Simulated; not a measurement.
Results of a calculation; reference values are marked as such.
Species: Sm+. Configuration: [Xe] 4f6 6s1.

Code: a radial shooting solver on a logarithmic mesh with Libxc functionals. Model: scalar-relativistic Kohn-Sham, r2SCAN, spin-polarised, spherical densities, finite nucleus; open shells are filled with parallel spins first (spin-orbit coupling, left out, can overturn this in heavy ions); meta-GGA in the generalised Kohn-Sham scheme; Fermi nuclear charge, rms radius 5.0819 fm.

Energy parts (eV):
total: -283753.05
kinetic: 303294.69
electron-nucleus: -690418.21
Hartree: 109791.47
exchange-correlation: -6421.01

Orbitals (lengths in bohr, moments of r in powers of bohr; r(max) is where P^2 peaks):
orbital  occ.  eigenvalue (eV)   <1/r>   r(max)
1s up       1        -46750.24   68.81  0.01449
1s down     1        -46750.23   68.81  0.01449
2s up       1        -7664.346   15.95  0.08211
2s down     1        -7664.366   15.95  0.08211
2p up       3        -6834.155   14.95  0.06636
2p down     3        -6834.159   14.95  0.06636
3s up       1        -1691.794   5.842   0.2334
3s down     1        -1689.456   5.848   0.2333
3p up       3        -1430.854   5.500   0.2289
3p down     3        -1428.510   5.506   0.2287
3d up       5        -1077.433   5.211   0.1880
3d down     5        -1075.599   5.217   0.1879
4s up       1        -346.4419   2.440   0.5398
4s down     1        -340.3790   2.440   0.5394
4p up       3        -260.3151   2.246   0.5633
4p down     3        -254.1707   2.247   0.5627
4d up       5        -139.0348   1.970   0.5882
4d down     5        -132.7704   1.970   0.5874
4f up       6          -9.8892   1.376   0.6137
4f down     0          -4.3394   1.299   0.6172
5s up       1         -51.7193  0.9430    1.257
5s down     1         -48.4095  0.9136    1.277
5p up       3         -30.8590  0.7962    1.423
5p down     3         -28.4553  0.7699    1.454
6s up       1          -8.9161  0.3202    3.467

The highest occupied level is 6s up at -8.916 eV. The spin density at the nucleus is 32.70 e/bohr^3 (1s 0.17, 2s -0.19, 3s -12.91, 4s 0.06, 5s 19.55, 6s 26.02). For comparison, the ionisation energy in NIST's Atomic Spectra Database is 11.08 eV (semi-empirical). In exact Kohn-Sham theory the highest level is minus the ionisation energy, but local and semilocal functionals leave it too shallow, through self-interaction and a potential that decays too fast; potentials with the right tail come closer. Summed over all electrons, <r^2> = 57.95 bohr^2, which gives a Langevin (diamagnetic) susceptibility term of -45.9 x 10^-6 cm^3/mol. Spin moment in Bohr magnetons: 7. The density falls to 0.001 e/bohr^3 at r = 4.54 bohr. The electron density at the nucleus is 5.565e+05 e/bohr^3 (large components only).

The run behind this took 0.27 s (wall time) on one thread (processor not recorded).
